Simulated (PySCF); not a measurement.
# CH12GeN2Si2

The system: CH12GeN2Si2, a small molecule; neutral, singlet. The structure, one conformer, was relaxed in the gas phase by PBE0-D3(BJ)/def2-SVP. No frequency run checks that it is a minimum.

SMILES: [CH3][GeH]([NH][SiH3])[NH][SiH3]

Coordinates in Å:
```
Ge1     0.669   -1.059   -0.038
C2     -0.839   -1.619   -1.121
N3      1.230    0.577   -0.667
Si4     0.472    1.633   -1.817
N5      0.186   -0.874    1.729
Si6    -0.882    0.344    2.349
H7      1.833   -2.072   -0.037
H8     -0.557   -1.699   -2.181
H9     -1.195   -2.598   -0.771
H10    -1.663   -0.896   -1.028
H11     1.962    1.000   -0.103
H12    -0.683    2.422   -1.275
H13     1.488    2.612   -2.314
H14    -0.047    0.830   -2.966
H15     0.721   -1.427    2.391
H16    -0.187    1.544    2.924
H17    -1.732    0.809    1.212
H18    -1.757   -0.209    3.431
```

Shieldings: GIAO PBE0/pcSseg-1. Shifts are against computed references at the same level: C TMS (σ 184.4 ppm), H TMS (σ 31.27 ppm), Si TMS (σ 352.0 ppm). Core levels by delta-SCF with SCAN, pcX-2 on the ionised atom and pcseg-1 elsewhere, spin-free X2C (2p3/2 is the spin-free 2p value less a third of a first-order spin-orbit splitting); from the vacuum level, for chosen atoms.

(1) Give the shieldings and core levels atom by atom.

(2) By CAM-B3LYP/def2-SVPD (TDDFT singlets, Tamm-Dancoff triplets, ionisation by delta-SCF), where does absorption start, and what does vertical ionisation take?

Answers

(1) 
```tsv
atoms	bonded to	σ (ppm)	δ (ppm)	core level (eV)
Ge1	1 C + 2 N + 1 H	1309.6	-	-
C2	1 Ge + 3 H	186.3	-1.9	1s 290.26
N3	1 Ge + 1 Si + 1 H	247.0	-	1s 403.74
Si4	1 N + 3 H	407.4	-55.5	2p3/2 106.76
N5	1 Ge + 1 Si + 1 H	247.3	-	1s 403.72
Si6	1 N + 3 H	408.3	-56.3	2p3/2 106.75
H7	1 Ge	26.12	5.15	-
H8 H9 H10	1 C	30.74	0.52	-
H11	1 N	31.69	-0.43	-
H12 H13 H14	1 Si	26.51	4.76	-
H15	1 N	31.47	-0.20	-
H16 H17 H18	1 Si	26.56	4.71	-
```

Values are those of this one static structure, with the three H of a rotating XH3 group averaged; atoms that internal rotation interchanges would show their mean in an NMR spectrum.

(2) The lowest singlet lies at 6.13 eV (f 0.017), the strongest of the first 6 at 7.16 eV (f 0.039), the lowest triplet at 5.79 eV; vertical ionisation takes 8.96 eV.

Shieldings and excitations lack spin-orbit coupling, which matters at and next to atoms heavier than Zn.

Run times: 3 timed runs behind this (inputs of 18 atoms) needed 29 s to 2.5 min of wall time each, on one thread of Intel Xeon 6975P-C. Of these: PBE0/pcSseg-1 NMR shielding, 29 s; TDDFT CAM-B3LYP/def2-SVPD, 2.5 min. The times give a sense of scale, and aren't a controlled comparison. The hosts were shared, so the times are rough.
